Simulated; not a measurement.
Results of a calculation; reference values are marked as such.
Np69+, configuration [Ar] 3d6.

Code: a radial shooting solver on a logarithmic mesh with Libxc functionals. Model: Dirac Kohn-Sham, BLYP, spin-unpolarised, spherical densities, finite nucleus; open shells fill j = l - 1/2 first; Fermi nuclear charge, rms radius 5.7436 fm.

Energy parts (eV):
total: -650364.61
kinetic: 825233.55
electron-nucleus: -1548959.50
Hartree: 81402.34
exchange-correlation: -8041.00

Orbitals (lengths in bohr, moments of r in powers of bohr; r(max) is where P^2 peaks):
orbital,occ.,eigenvalue (eV),r(max),<r^2>
1s1/2,2,-123883.9,0.007971,0.0002541
2s1/2,2,-27281.17,0.04768,0.003702
2p1/2,2,-26556.12,0.03389,0.002539
2p3/2,4,-22479.06,0.04289,0.003676
3s1/2,2,-10216.33,0.1321,0.02250
3p1/2,2,-9910.977,0.1218,0.01999
3p3/2,4,-8884.041,0.1385,0.02510
3d3/2,4,-8439.276,0.1055,0.01840
3d5/2,2,-8223.819,0.1099,0.01972

The highest occupied level is 3d5/2 at -8223.8 eV. The density falls to 0.001 e/bohr^3 at r = 0.49 bohr.

The calculation behind this needed 0.07 s on one thread (processor not recorded).
